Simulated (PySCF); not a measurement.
Calculation: PBE0-D3(BJ)/def2-SVP (PySCF). Gas-phase values, no solvent. One relaxed conformer stands for a flexible species; it need not be the lowest. Delta-SCF ions had no search for a lower state. Excitations are Tamm–Dancoff values on a coarser integration grid. The basis has no diffuse functions, so Rydberg states are missing or too high. In the def2 sets, heavy atoms carry core potentials.

Reference species (SMILES): `C[O][Sn]([O]C)([O]C)[C](C)(C)C` (neutral, multiplicity 1).

```json
{
 "T1 excitation (TDA)": "4.67 eV",
 "vertical ionisation energy (Delta-SCF)": "8.74 eV",
 "LUMO": "-0.58 eV",
 "S1–T1 gap (TDA)": "0.66 eV"
}
```

After one change: the T1 excitation (TDA) rises by 0.14 eV; the vertical ionisation energy (Delta-SCF) rises by 0.15 eV; the LUMO goes up by 0.04 eV; the S1–T1 gap (TDA) falls by 0.08 eV.

### Question
What was changed between the two runs? The new species is one of these.
A. `C=[CH][Sn]([O]C)([O]C)[O]C`
B. `C[O][Sn]([CH2]C(F)(F)F)([O]C)[O]C`
C. `C[O][Sn]([O]C)([O]C)[CH](C)C`
D. `C[O][Sn]([O]C)([O]C)[C](F)(F)F`

### Answer
C, `C[O][Sn]([O]C)([O]C)[CH](C)C`
